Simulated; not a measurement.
Reactions of CH7NO2Si (`N[SiH2]OCO`).

Isolated molecules relaxed with PBE0-D4/def2-TZVP; ΔE leaves out vibrations. CCSD(T)/CBS adds triple-zeta CCSD(T) − MP2 to the extrapolated MP2 energy (def2 sets, frozen cores). This one scheme is used for every species. Functionals use def2-TZVPP. def2 core potentials past Kr. For Ge, Sn outer-core shells are correlated without core-valence functions, which leaves a few kJ/mol of doubt a bond. Scalar relativity is left out up to krypton. Each species was taken in one conformer, which may not be the lowest.

| reaction | ωB97X-V (kcal/mol) | CCSD(T)/CBS(def2) (kcal/mol) |
| --- | --- | --- |
| `N[SiH2]OCO` + `N[SiH](O)S` → `N[SiH2]S[SiH](N)O` + `OCO` | 3.9 | 3.4 |
| `N[SiH2]OCO` + `CCN` → `NCC[SiH2]N` + `OCO` | 26.4 | 26.3 |
| `N[SiH2]OCO` + `[OH][SnH3]` → `N[SiH2][O][SnH3]` + `OCO` | -6.2 | -6.9 |
| `N[SiH2]OCO` + `[SH][GeH3]` → `N[SiH2][S][GeH3]` + `OCO` | 7.6 | 6.7 |
| `N[SiH2]OCO` + `C=N` → `C=N[SiH2]N` + `OCO` | 13.4 | 13.5 |
| `N[SiH2]OCO` + `BO` → `BO[SiH2]N` + `OCO` | -0.1 | -0.4 |

Largest T1 diagnostic: 0.014, for `BO`.

Wall times of runs on species here: PBE0-D4/def2-TZVP vibrational analysis (9 runs), 11 s to 6.4 min each. They ran on 2 to 4 threads of various Arm Neoverse and Intel Xeon processors (where recorded). Some shared hosts; development build.
